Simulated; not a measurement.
Consider the redistribution: `[CH3][AlH][CH2]Br` + `CB(Cl)Br` → `[CH3][AlH][Br]` + `CB(Cl)CBr`.

Computed with an electronic-structure code on PBE0-D4/def2-TZVP structures; ΔE is electronic, products minus reactants. CCSD(T)/CBS adds triple-zeta CCSD(T) − MP2 to the extrapolated MP2 energy (def2 sets, frozen cores). Functionals use def2-TZVPP. For Br outer-core shells are correlated without core-valence functions, which leaves a few kJ/mol of doubt a bond. Scalar relativity is left out up to krypton. Each species was taken in one conformer, which may not be the lowest.

| level | ΔE (kJ/mol) |
| --- | --- |
| PBE-D4 | -99.3 |
| HF/def2-QZVPP | -120.4 |

(1) What does CCSD(T)/CBS give? (An estimate is asked.)

Largest T1 diagnostic among the species: 0.010.

Results:

(1) The calculation gave: -106.4 kJ/mol. The listed levels differ from it by 7.1, -14.0 kJ/mol.

In def2-TZVPP, CCSD(T) changes the Hartree–Fock value by +14.3 kJ/mol (the triples alone add +2.1 kJ/mol) and MP2 changes it by +14.0 kJ/mol. From PBE to PBE0 (25 % exact exchange), in def2-TZVPP and without D4, ΔE moves by −5.9 kJ/mol.

CCSD(T)/CBS has its own doubt, a few kJ/mol and more with outer-core shells, so smaller differences from it don't rank the levels.

Wall times of runs on species here (7 to 10 atoms): PBE-D4/def2-TZVPP single point (4 runs), 1.7 to 4.1 s each; PBE0-D4/def2-TZVP vibrational analysis (3 runs), 62 s to 3.4 min each. They ran on 2 to 4 threads of AMD EPYC 7R13 or Arm Neoverse V1 (where recorded). Some hosts were shared, so the times are rough. The program was a development build.
